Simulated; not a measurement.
System: pyrazole, C₃H₄N₂, charge 0, multiplicity 1. SMILES: c1n[nH]cc1
Coordinates optimised at B3LYP-D3(BJ)/def2-TZVP:
```
C
N 1 1.3538
H 2 1.0047 1 127.82
N 2 1.3442 3 119.07 1 180.00
C 4 1.3274 2 104.37 3 -180.00
H 1 1.0766 2 122.01 3 0.00
C 1 1.3768 6 131.82 2 180.00
H 7 1.0758 1 127.18 6 0.00
H 5 1.0780 4 119.70 2 -180.00
```

Wanted: vertical ionisation energy (to the doublet state of charge +1; each state is the SCF solution reached for its spin; the UHF <S^2> is 0.94 for the doublet (pure: 0.75)), in eV. Valence correlation only, unless marked. Open shells are spin-unrestricted. No spin-orbit coupling. No relativistic terms. CBS(X,Y): correlation extrapolated as X^-3; Hartree-Fock from the larger set. The bracket is a focal-point correction in the basis named.

RI-MP2/CBS(aug-cc-pVTZ,aug-cc-pVQZ)+[CCSD(T)-MP2]/aug-cc-pVTZ gives 9.63 eV.

### Question
Another calculation gave 9.43 eV. Which level was it?
A) SVWN5/def2-TZVPD
B) BHLYP/def2-TZVPD
C) PBE0/def2-TZVPD

### Answer
C, PBE0/def2-TZVPD. The others give 9.81 (SVWN5), 9.19 (BHLYP) eV.
